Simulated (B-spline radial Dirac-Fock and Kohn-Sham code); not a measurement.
Ionisation of each subshell: Pu³⁹⁺

System: Pu³⁹⁺, configuration [Kr] 4d10 4f9; nuclear rms radius 5.8948 fm (A = 244).

The run's input, task.json:

```json
{"items": [{
  "Z": 94,
  "q": 39,
  "cfg": [[1, 0, 2], [2, 0, 2], [2, 1, 6], [3, 0, 2], [3, 1, 6], [3, 2, 10], [4, 0, 2], [4, 1, 6], [4, 2, 10], [4, 3, 9]],
  "A": 244,
  "rrms": 5.8948,
  "do": ["binding"]
}]}
```

Command: `python xray_run.py task.json out`

These are calculated numbers from a radial atomic solver; the model is multi-electron Dirac-Fock with separately optimised hole states, Breit and Lamb-shift corrections added in first order. No correlation. Energies are counted from the vacuum level.

All terms are in eV, carry their sign (relaxation lowers the binding energy) and add up to the binding energy; ⟨r⟩ is the mean radius of the orbital in the initial state.

| subshell | −ε (Koopmans) | relaxation | Breit | self-energy | vacuum polarisation | binding energy | ⟨r⟩ (bohr) |
| --- | --- | --- | --- | --- | --- | --- | --- |
| 1s | 124167.3 | -83.49 | -517.11 | -372.80 | 96.01 | 123289.9 | 0.013 |
| 2s | 24758.7 | -41.73 | -65.58 | -61.93 | 15.42 | 24604.8 | 0.055 |
| 2p1/2 | 23921.1 | -47.52 | -108.22 | -6.15 | 1.97 | 23761.2 | 0.044 |
| 2p3/2 | 19652.4 | -41.23 | -57.19 | -5.80 | -0.43 | 19547.8 | 0.055 |
| 3s | 7440.8 | -16.74 | -13.76 | -14.71 | 3.66 | 7399.3 | 0.142 |
| 3p1/2 | 7061.6 | -18.17 | -22.71 | -1.90 | 0.53 | 7019.4 | 0.133 |
| 3p3/2 | 6055.4 | -15.28 | -11.48 | -1.62 | -0.13 | 6026.9 | 0.152 |
| 3d3/2 | 5464.0 | -18.45 | -10.26 | 0.83 | -0.14 | 5435.9 | 0.131 |
| 3d5/2 | 5263.5 | -17.47 | -7.00 | 0.33 | -0.13 | 5239.2 | 0.136 |
| 4s | 2932.2 | -3.41 | -3.89 | -4.24 | 1.06 | 2921.7 | 0.301 |
| 4p1/2 | 2758.3 | -3.60 | -6.24 | -0.53 | 0.16 | 2748.1 | 0.298 |
| 4p3/2 | 2470.4 | -2.74 | -3.00 | -0.46 | -0.04 | 2464.2 | 0.329 |
| 4d3/2 | 2193.9 | -3.07 | -2.46 | 0.21 | -0.04 | 2188.6 | 0.321 |
| 4d5/2 | 2139.0 | -2.79 | -1.59 | 0.08 | -0.04 | 2134.7 | 0.330 |
| 4f | 1787.5 | -3.42 | -0.47 | 0.16 | -0.03 | 1783.8 | 0.311 |

For the deepest level, K (1s), the Breit terms make up -0.419 % of the binding energy, QED -0.225 % and orbital relaxation -0.068 %.

Spin-orbit splittings: 2p 4213.4 eV, 3p 992.4 eV, 3d 196.8 eV, 4p 283.9 eV, 4d 53.87 eV.

Going to the tabulated ground configuration of the next ion removes an electron from N6,7 (4f), computed at 1783.8 eV. NIST lists 1740 ± 90 eV as the ionisation energy of this species (theoretical), -43.77 eV from the computed value, within the stated uncertainty.
